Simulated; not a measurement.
Program: an electronic-structure code.

Input file:

```yaml
crystal:
  lattice:
    - [11.518769, 0.0, 0.0]
    - [5.759385, 9.975547, 0.0]
    - [0.0, 0.0, 22.868765]
  atoms:
    - { symbol: H, position: [0.1111111, 0.1111111, 0.0437278] }
    - { symbol: H, position: [0.4444444, 0.1111111, 0.0437278] }
    - { symbol: H, position: [0.7777778, 0.1111111, 0.0437278] }
    - { symbol: H, position: [0.1111111, 0.4444444, 0.0437278] }
    - { symbol: H, position: [0.4444444, 0.4444444, 0.0437278] }
    - { symbol: H, position: [0.7777778, 0.4444444, 0.0437278] }
    - { symbol: H, position: [0.1111111, 0.7777778, 0.0437278] }
    - { symbol: H, position: [0.4444444, 0.7777778, 0.0437278] }
    - { symbol: H, position: [0.7777778, 0.7777778, 0.0437278] }
    - { symbol: Si, position: [0.1111111, 0.1111111, 0.1093194] }
    - { symbol: Si, position: [0.4444444, 0.1111111, 0.1093194] }
    - { symbol: Si, position: [0.7777778, 0.1111111, 0.1093194] }
    - { symbol: Si, position: [0.1111111, 0.4444444, 0.1093194] }
    - { symbol: Si, position: [0.4444444, 0.4444444, 0.1093194] }
    - { symbol: Si, position: [0.7777778, 0.4444444, 0.1093194] }
    - { symbol: Si, position: [0.1111111, 0.7777778, 0.1093194] }
    - { symbol: Si, position: [0.4444444, 0.7777778, 0.1093194] }
    - { symbol: Si, position: [0.7777778, 0.7777778, 0.1093194] }
    - { symbol: Si, position: [-0.1111111, 0.2222222, 0.1435912] }
    - { symbol: Si, position: [0.2222222, 0.2222222, 0.1435912] }
    - { symbol: Si, position: [0.5555556, 0.2222222, 0.1435912] }
    - { symbol: Si, position: [-0.1111111, 0.5555556, 0.1435912] }
    - { symbol: Si, position: [0.2222222, 0.5555556, 0.1435912] }
    - { symbol: Si, position: [0.5555556, 0.5555556, 0.1435912] }
    - { symbol: Si, position: [-0.1111111, 0.8888889, 0.1435912] }
    - { symbol: Si, position: [0.2222222, 0.8888889, 0.1435912] }
    - { symbol: Si, position: [0.5555556, 0.8888889, 0.1435912] }
    - { symbol: Si, position: [-0.1111111, 0.2222222, 0.2464065] }
    - { symbol: Si, position: [0.2222222, 0.2222222, 0.2464065] }
    - { symbol: Si, position: [0.5555556, 0.2222222, 0.2464065] }
    - { symbol: Si, position: [-0.1111111, 0.5555556, 0.2464065] }
    - { symbol: Si, position: [0.2222222, 0.5555556, 0.2464065] }
    - { symbol: Si, position: [0.5555556, 0.5555556, 0.2464065] }
    - { symbol: Si, position: [-0.1111111, 0.8888889, 0.2464065] }
    - { symbol: Si, position: [0.2222222, 0.8888889, 0.2464065] }
    - { symbol: Si, position: [0.5555556, 0.8888889, 0.2464065] }
    - { symbol: Si, position: [0.0, 0.0, 0.2806783] }
    - { symbol: Si, position: [0.3333333, 0.0, 0.2806783] }
    - { symbol: Si, position: [0.6666667, 0.0, 0.2806783] }
    - { symbol: Si, position: [0.0, 0.3333333, 0.2806783] }
    - { symbol: Si, position: [0.3333333, 0.3333333, 0.2806783] }
    - { symbol: Si, position: [0.6666667, 0.3333333, 0.2806783] }
    - { symbol: Si, position: [0.0, 0.6666667, 0.2806783] }
    - { symbol: Si, position: [0.3333333, 0.6666667, 0.2806783] }
    - { symbol: Si, position: [0.6666667, 0.6666667, 0.2806783] }
    - { symbol: H, position: [0.3333333, 0.0, 0.3440835] }
    - { symbol: H, position: [0.6666667, 0.0, 0.3440835] }
    - { symbol: H, position: [0.0, 0.3333333, 0.3440835] }
    - { symbol: H, position: [0.3333333, 0.3333333, 0.3440835] }
    - { symbol: H, position: [0.6666667, 0.3333333, 0.3440835] }
    - { symbol: H, position: [0.0, 0.6666667, 0.3440835] }
    - { symbol: H, position: [0.3333333, 0.6666667, 0.3440835] }
    - { symbol: H, position: [0.6666667, 0.6666667, 0.3440835] }
    - { symbol: Si, position: [0.8327821, 0.8376021, 0.5589293], spin: 1.0 }
    - { symbol: Cl, position: [0.9968741, 0.6709828, 0.5295154] }
    - { symbol: Cl, position: [0.8353279, 1.0015402, 0.5295154] }
    - { symbol: Cl, position: [0.6663184, 0.8401065, 0.5295154] }
    - { symbol: Cl, position: [0.8327821, 0.8376021, 0.6472594] }
magnetization:
  spin_polarized: true
basis:
  ecutwfc: 420.0
kpoints:
  mp_grid: { grid: [1, 1, 1] }
hamiltonian:
  xc: pbe
  pseudopotentials: { kind: paw, paw: { folder: soft_1 } }
scf:
  occupations: { method: fermi_dirac, width: 0.05 }
  lower_state_search: "off"
  max_iter: 71
md:
  timestep: 0.5
  n_steps: 25
  ensemble: nvt_langevin
  initial_velocities: zero
  seed: 681752
  initial_site_velocities:
    - { site: 53, velocity: [0.0, 0.0, -0.033703] }
    - { site: 54, velocity: [0.0, 0.0, -0.033703] }
    - { site: 55, velocity: [0.0, 0.0, -0.033703] }
    - { site: 56, velocity: [0.0, 0.0, -0.033703] }
    - { site: 57, velocity: [0.0, 0.0, -0.033703] }
  constraints:
    - { sites: [0, 1, 2, 3, 4, 5, 6, 7, 8, 9, 10, 11, 12, 13, 14, 15, 16, 17] }
  pressure: 1.0
```

Command:

```bash
$ dft run input.yaml --threads 4 --pin off --max-ram 10240MiB --backend cpu --events-out ev --progress --plain --runs-dir out
```

Q: What happens when this is run?

A: The input was rejected before any iteration.

```
Error: 3 input errors — fix all and re-run
  1. invalid value for `md.temperature`: is required — the nvt_* ensembles, npt_langevin and the maxwell_boltzmann velocity draw need a target temperature in K
  2. invalid value for `md.pressure`: only applies to ensemble: npt_langevin — drop it or switch ensemble
  3. invalid value for `md.initial_site_velocities`: a typed velocity only applies to ensemble: nve — a thermostat acts on every atom and takes it away within about 1/md.friction (nvt_langevin, npt_langevin) or a few md.nose_hoover.tau (nvt_nose_hoover); run nve, or drop the list
```

Run time: the PBE dynamics run behind this (58 atoms in its input) lasted 0.03 s of wall time on 4 threads of Arm Neoverse V2. The host was shared, and the program was a development build.
